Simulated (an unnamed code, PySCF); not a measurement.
Ga(Me)3(NH3) (C₃H₁₂GaN), SMILES N.[CH3][Ga]([CH3])[CH3] (of its parts, which are bonded in the computed structure), neutral, multiplicity 1. Atoms are numbered in the order given.

```xyz
17

Ga    -0.1430     0.0697     0.1188
C      0.1397     2.0279    -0.2097
H      1.1489     2.3605     0.0890
H     -0.5795     2.6238     0.3778
H     -0.0103     2.3001    -1.2688
C      0.5227    -0.7013     1.8464
H      1.5261    -0.3261     2.1125
H      0.5653    -1.8040     1.8233
H     -0.1513    -0.4252     2.6753
C     -1.7073    -0.8183    -0.7681
H     -2.6436    -0.5591    -0.2449
H     -1.6272    -1.9190    -0.7525
H     -1.8294    -0.4994    -1.8177
N      1.4456    -0.7023    -1.2018
H      1.4745    -1.7234    -1.1865
H      2.3643    -0.3614    -0.9130
H      1.2961    -0.4105    -2.1693
```

Geometry: B3LYP-D3(BJ)/def2-SVP. The isomer is the one that the SMILES or the coordinates give; other isomers of the formula were not compared.

Two levels are set side by side: PBE-D3(BJ)/def2-SVP (unnamed code) and B3LYP-D3(BJ)/def2-SVP (unnamed code). Each level has its own optimised geometry; the coordinates shown are those of the second. Frequencies come from the Hessian of PySCF at each geometry. Differences are taken from unrounded values.

```
quantity                            B3LYP-D3(BJ)  PBE-D3(BJ)  PBE-D3(BJ) minus B3LYP-D3(BJ)
----------------------------------  ------------  ----------  -----------------------------
mean bond length (Å)                       1.326       1.331                          0.005
bond Ga1–C2 (Å)                            2.006       2.006                          0.001
bond Ga1–C6 (Å)                            2.006       2.006                          0.001
bond Ga1–C10 (Å)                           2.006       2.006                          0.001
bond Ga1–N14 (Å)                           2.205       2.203                         -0.003
bond C2–H3 (Å)                             1.104       1.111                          0.007
bond C2–H4 (Å)                             1.103       1.111                          0.007
bond C2–H5 (Å)                             1.104       1.111                          0.007
bond C6–H7 (Å)                             1.104       1.111                          0.007
bond C6–H8 (Å)                             1.104       1.111                          0.007
bond C6–H9 (Å)                             1.103       1.111                          0.007
bond C10–H11 (Å)                           1.103       1.111                          0.007
bond C10–H12 (Å)                           1.104       1.111                          0.007
bond C10–H13 (Å)                           1.104       1.111                          0.007
bond N14–H15 (Å)                           1.022       1.029                          0.007
bond N14–H16 (Å)                           1.022       1.029                          0.007
bond N14–H17 (Å)                           1.022       1.029                          0.007
highest harmonic wavenumber (cm⁻¹)          3588        3518                            -70
mean harmonic wavenumber (cm⁻¹)             1402        1370                            -32
zero-point energy (kcal/mol)               90.20       88.14                          -2.06
```

Exact exchange shortens and stiffens bonds; PBE has none. Differences between two approximate levels are no errors against the true value.
